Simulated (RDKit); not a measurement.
Conformational energy of C₈H₉BO₂, SMILES OB(c1ccc(cc1)C=C)O. Scanned: dihedral C1–C2–C3–C4 and dihedral C5–C6–B7–O8; all other coordinates were relaxed at GFN2-xTB. Points at φ and −φ are mirror images. Heavy atoms are numbered in the order of the SMILES C=Cc1ccc(B(O)O)cc1, hydrogens after them in the order of the atoms that carry them; the mirror image has the same energies with the sign of each dihedral reversed.

Computed with UFF // GFN2-xTB in RDKit.

Energy in kJ/mol above the lowest grid point; x is the dihedral C1–C2–C3–C4 (°), y the dihedral C5–C6–B7–O8 (°).

```
|036300036300|
|036300037300|
|589856589856|
|999999999999|
|589855589856|
|037300037300|
|036300036300|
|037300037300|
|589855589856|
|999999999999|
|589856589856|
|037300036300|
```
Scale: ten equal steps from 0.0 (start of '0') to 31.8 (end of '9'), in the order '0123456789'; x runs from -150 to 180, y from -150 (bottom) to 180 (top).

Values above 32 kJ/mol are shown as the top step.

### Question
List the wells on the grid and the pass between the two lowest.

### Answer
The six lowest points that lie below all their neighbours on the grid: x = -30, y = 0 (0.0 kJ/mol); x = 30, y = 0 (0.0 kJ/mol); x = -30, y = 180 (0.1 kJ/mol); x = 30, y = 180 (0.1 kJ/mol); x = -150, y = 180 (0.1 kJ/mol); x = 150, y = 180 (0.1 kJ/mol). Two more wells lie at x = -150, y = 0 and x = 150, y = 0. Turning both dihedrals by 180° only flips the ring and gives the same conformer, so differences of about 0.1 kJ/mol between wells are within the noise of the relaxation. The lowest path on the grid from the first to the second passes x = 0, y = 0 at 0.8 kJ/mol.
